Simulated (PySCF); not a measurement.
Species: C₆H₈Cl (charge +1).
Z-matrix (Å and degrees, GFN2-xTB geometry), rows numbered from 1:
```
Cl
C   1  1.6642
C   2  1.4006  1  120.08
C   3  1.3686  2  120.46  1  -174.82
C   4  1.4620  3  123.03  2    -7.29
C   5  1.5265  4  112.35  3   -17.85
C   2  1.4767  1  119.37  3  -175.93
H   3  1.0801  2  119.13  1     1.13
H   4  1.0826  3  119.03  2   171.11
H   5  1.1018  4  106.71  3   104.08
H   5  1.0934  4  110.39  3  -142.69
H   6  1.0888  5  110.56  4   168.45
H   6  1.0914  5  108.97  4   -73.22
H   7  1.0912  2  111.13  1   -30.49
H   7  1.1001  2  107.20  1    84.92
```

The geometry is computed with GFN2-xTB (gas phase).

Take the most abundant isotopes and a rigid rotor. The values belong to one conformer with, in the numbering `[Cl:1][C:2]1=[CH:3][CH+:4][CH2:5][CH2:6][CH2:7]1`, C2–C3–C4–C5 -7°, C3–C4–C5–C6 -18°, C4–C5–C6–C7 47°, C5–C6–C7–C2 -52°.

**Question.** Give the principal moments of inertia and the rotational constants in MHz.

**Answer.** Ia = 102.73, Ib = 335.14, Ic = 421.68 u·Å²; 505379 MHz·u·Å²/I gives A = 4919, B = 1508, C = 1198 MHz.

**Question.** What kind of rotor is it?

**Answer.** An asymmetric top; Ray's κ = -0.834.

**Question.** Is it planar, by Δ = Ic − Ia − Ib?

**Answer.** Not planar: Δ = Ic − Ia − Ib = -16.19 u·Å². For a rigid frame Δ = −2 Σ m c², so Σ m c² = 8.10 u·Å² lies off the ab plane: 5.56 from hydrogen and 2.53 from heavier atoms. The atom farthest from that plane is 1.43 Å away.

**Question.** List the rotational levels J(Ka,Kc) to J = 2 (cm⁻¹).

**Answer.** Above 0(0,0):
J = 1: 1(0,1) 0.0903, 1(1,1) 0.2041, 1(1,0) 0.2144
J = 2: 2(0,2) 0.2702, 2(1,2) 0.3743, 2(1,1) 0.4053, 2(2,1) 0.7466, 2(2,0) 0.7473
Those of J = 1 are B + C, A + C and A + B.

**Question.** Estimate the classical rotational partition function at 10 K, 200 K and 298.15 K.

**Answer.** Point group C1, symmetry number σ = 1; q = (√π/σ)·√((kT/h)³/(ABC)), k/h = 20836.6 MHz/K: 1790 at 10 K, 160000 at 200 K, 291000 at 298.15 K.

Whether it is a minimum is left open (no frequencies). These are rigid-rotor constants of the computed structure; measured ground-state constants (B0) also hold zero-point vibration.

Time and hardware: the TDDFT PBE0/def2-SVPD run behind this (15 atoms in its input) needed 49 s of wall time on one thread of Arm Neoverse N1, with a peak memory of 0.86 GiB. The host was shared with other jobs.
